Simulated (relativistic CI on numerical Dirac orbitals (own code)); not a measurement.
**One change at a time: Es95+**

Base calculation: Dirac-Coulomb-Breit CI, orbitals from a KLI potential per configuration, model QED (radiative potential, 1s self-energy scaled to tabulated hydrogen-like ionisation energies), unscaled Slater integrals.

CI space (outside the closed core 1s2): 2s2, 2s 2p, 2p2, 2p 3s, 2p 3p, 2s 3s, 2s 3p, 2s 3d, 2s 4s, 2s 4p, 2s 4d, 2s 4f, 3s2, 3s 3p, 3p2. Levels of other configurations are missing.

Variants: (1) valence Slater integrals scaled by 0.9; (2) one mean potential for all configurations; (3) non-relativistic limit. Shifts of the energy above 2s2 1S_0, in eV, for the lowest level and the first level of each name with at least 55 % of one term (blank where a level changes its place among those of its configuration and J or its character, or is not in the variant):

| Level | Base | Δ(1) | Δ(2) | Δ(3) |
| --- | --- | --- | --- | --- |
| 2s2 1S_0 | 0.0 | 0.0 | 0.0 | 0.0 |
| 2s 2p 3P°_0 | 298.5 | +2.0 | +0.2 | -129.6 |
| 2s 2p 3P°_1 | 339.8 | -3.6 | +0.2 | -170.9 |
| 2p2 3P_0 | 813.3 | -5.8 | +1.3 | -377.5 |
| 2s 2p 3P°_2 | 6252.5 | +2.6 | +0.2 | -6083.5 |
| 2s 2p 1P°_1 | 6390.0 | -10.2 | +0.2 | -6064.7 |
| 2p2 3P_1 | 6694.3 | +0.4 | +0.9 | -6258.6 |
| 2p2 1D_2 | 6708.6 | -3.1 | +0.9 |  |
| 2p2 3P_2 | 12678.8 | -1.1 | +0.6 |  |
| 2p2 1S_0 | 12781.8 | -9.2 | +0.6 | -12175.4 |
| 2s 3s 3S_1 | 22428.5 | -0.6 | -0.9 | -4629.7 |
| 2s 3s 1S_0 | 22489.3 | -5.9 | -0.5 | -4656.4 |
| 2s 3p 3P°_1 | 22556.7 | -1.9 | -0.6 |  |
| 2s 3p 3P°_0 | 22561.4 | -1.7 | -0.5 | -4677.0 |

At this charge energies of transitions that change n are usually good to better than 1 %, and those within a shell (Δn = 0) to a few per cent.

Ionisation energy from the two ground configurations alone: base 38928.4 eV. The NIST ASD value (theoretical) is 38900 eV.

LS names give the leading component of a level, which can be under half, so a name can repeat, a term be missing and a line seem to break the LS rules.

Run times: 4 timed runs behind this took 0.27 to 0.94 s of wall time each, on one thread (processor not recorded).
